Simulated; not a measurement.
Someone proposes this structure and relaxes it. [PH4]+, start shape: square pyramidal with the centre at the apex.

```xyz
5

P      0.0000     0.0000     0.4918
H      1.3184     0.0000    -0.1230
H      0.0000     1.3184    -0.1230
H     -1.3184     0.0000    -0.1230
H      0.0000    -1.3184    -0.1230
```
Charge +1, spin multiplicity 1.

Task: Does this structure survive relaxation with PBE-D3(BJ)/def2-TZVP, restricted as run, and what comes out?

Result: After 7 energy evaluations the energy has fallen by 39.2 kcal/mol and the intended bonds are there, in a shape that is four-coordinate with largest angles of 88° and 88°. The end point (C4v): saddle of order 2, 806i, 806i cm⁻¹. The lowest imaginary mode moves mainly H2, H4, H3, H5. The symmetry of the start probably held the run here.
Followed downhill from there, the structure relaxes by a further 65.8 kcal/mol and now the bonds are those of the previous point, in a shape that is tetrahedral (now against before: H–P 1.41 against 1.49 Å; sorted bond angles differing by up to 51°). The end point (Td): minimum.

Final distances P1–H2 1.411 Å, P1–H3 1.411 Å, P1–H4 1.411 Å, P1–H5 1.411 Å; angles at P1 109, 109, 109, 109, 109, 109°.

Bonds are judged by distance (1.2 times the sum of covalent radii, 1.32 for bridging hydrogen, 1.5 where pieces are held stiffly; atoms across a flat four-ring of two O, N, S or halogen bridges, and doubly bridged s-block atoms, are not joined).
